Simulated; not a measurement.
C3H8BNO can be A, `BNCOC=C`, or B, `B/C=C(\O)CN`.

Gas-phase electronic energies from the program, PBE0-D4/def2-TZVP geometries. CCSD(T)/CBS adds triple-zeta CCSD(T) − MP2 to the extrapolated MP2 energy (def2 sets, frozen cores). Functionals use def2-TZVPP. B3LYP here is the variant with VWN-RPA as its local correlation; programs differ in this. One conformer a species, not always the lowest.

A:

```xyz
14

B    -0.8061    1.1151   -2.3380
N     0.2510    0.7089   -1.5348
C     0.1551   -0.1364   -0.3956
O     0.4002    0.6363    0.7649
C     0.3932   -0.0273    1.9355
C     0.1490   -1.3174    2.1471
H    -1.9049    0.7136   -2.0855
H    -0.5825    1.8402   -3.2615
H     1.1853    1.0435   -1.7166
H     0.8931   -0.9480   -0.4346
H    -0.8504   -0.5663   -0.3551
H     0.6231    0.6507    2.7502
H     0.1847   -1.6904    3.1609
H    -0.0908   -2.0225    1.3632
```

B:

```xyz
14

B     1.822   -1.835    0.173
C     1.229   -0.440    0.181
C    -0.090   -0.152    0.293
O    -1.007   -1.129    0.381
C    -0.641    1.247    0.265
N    -1.356    1.594   -0.954
H     3.006   -1.981    0.065
H     1.126   -2.803    0.277
H     1.865    0.438    0.100
H    -1.875   -0.750    0.549
H     0.181    1.951    0.400
H    -1.320    1.388    1.116
H    -0.760    1.449   -1.760
H    -2.180    1.022   -1.087
```

Which is lower in electronic energy at CCSD(T)/CBS, and by how much? (Best estimate.)

The calculation gave: A, by 20.4 kcal/mol.

Give E(B) − E(A) in kcal/mol with CCSD(T)/def2-TZVPP, B3LYP-D4, B3LYP, B2PLYP, r2SCAN-D4, CCSD/def2-TZVPP, HF/def2-TZVPP. (Best estimate.)

Computed: CCSD(T)/def2-TZVPP 21.0, B3LYP-D4 20.9, B3LYP 21.5, B2PLYP 21.2, r2SCAN-D4 19.3, CCSD/def2-TZVPP 21.2, HF/def2-TZVPP 21.8. None reverses the order clearly.

Largest T1 diagnostic: 0.013.

In def2-TZVPP, CCSD(T) changes the Hartree–Fock value by −0.8 kcal/mol (the triples alone add −0.2 kcal/mol) and MP2 changes it by −1.9 kcal/mol.

Wall-clock times of runs on species here (14 atoms): PBE0-D4/def2-TZVPP single point (2 runs), 2.5 to 3.6 s each; r2SCAN-D4/def2-TZVPP single point (2 runs), 3.6 to 6 s each; B3LYP-D4/def2-TZVPP single point (2 runs), 4 to 6 s each; PBE0-D4/def2-TZVP relaxation (2 runs), 20 to 61 s each; PBE0-D4/def2-TZVP vibrational analysis, 3.9 min; CCSD(T)/def2-TZVPP single point (2 runs), 7.6 to 18 min each. They ran on 4 threads of Arm Neoverse V2 or Intel Xeon Platinum 8488C. The hosts were shared, so the times are rough. The program was a development build.
